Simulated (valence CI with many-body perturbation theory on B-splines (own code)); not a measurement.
# Og113+ in brief

Calculated by configuration interaction combined with many-body perturbation theory (CI+MBPT): three valence electrons over a frozen Dirac-Fock core [He], a basis of 11 s, 11 p, 9 d, 7 f, 5 g, 2 h, 1 i functions for each j, with the one-electron correlation potential Σ1, the two-electron term Σ2, the three-electron term Σ3, Breit, model QED; selected CI, second order for the rest (own B-spline code, finite nucleus).

No measured spectrum was set against this ion. As an estimate, large intervals hold to a few tenths of a per cent, small ones and those within an open d or f shell to about a per cent. The start configuration was taken from a lighter ion of the sequence.

Levels are named by their leading jj configuration (3d3/2^4 stands for four electrons in 3d with j = 3/2), which in mixed levels can hold well under half, so a name can repeat and another be missing.

Rates and lifetimes use the calculated energies. Strong lines usually hold to 10 to 20 %, long lifetimes can be off by a factor of two.

(1) What is the ground level?

(2) What are the static dipole polarisabilities of the lowest levels?

(3) Among levels below 52852 eV, which E1 lines absorb most strongly from the ground level?

(4) Where does the other parity begin?

(5) Name the longest-lived excited levels whose lifetime is computed, and their main decay.

(6) How well does LS coupling describe the low levels?

(7) What is the ionisation energy?

Answers

(1) (2s^2 2p1/2) J=1/2, composition 100 % 2s²2p ²P°, g = 0.499.

(2) (2s^2 2p1/2) J=1/2 1.46e-05 bohr³, of which the core gives 1.55e-08.

(3) to (2s 2p1/2 2p3/2) J=3/2 at 0.07789 nm, f = 0.446; to (2s^2 3d3/2) J=3/2 at 0.02992 nm, f = 0.342; to (2s 2p1/2 2p3/2) J=1/2 at 0.07785 nm, f = 0.228.

(4) At (2s 2p1/2^2) J=1/2, 397 eV.

(5) (2s 2p1/2^2) J=1/2 at 397 eV lives 56.7 ps, mostly by E1 to (2s^2 2p1/2) J=1/2; (2s 2p1/2 2p3/2) J=5/2 at 15745 eV lives 932 fs, mostly by E2 to (2s 2p1/2^2) J=1/2.

(6) Among the lowest 20 levels the leading LS term, summed over configurations, holds 73 % on average. For single configurations the figures are 72 % in LS and 98 % in jj coupling. Terms mix most in the J = 3/2 level at 36892 eV, where the leading one holds 37 %.

(7) 62383 eV.

The calculation behind this took 1.8 min (wall time) on one thread of Arm Neoverse V1. The host was shared with other jobs.
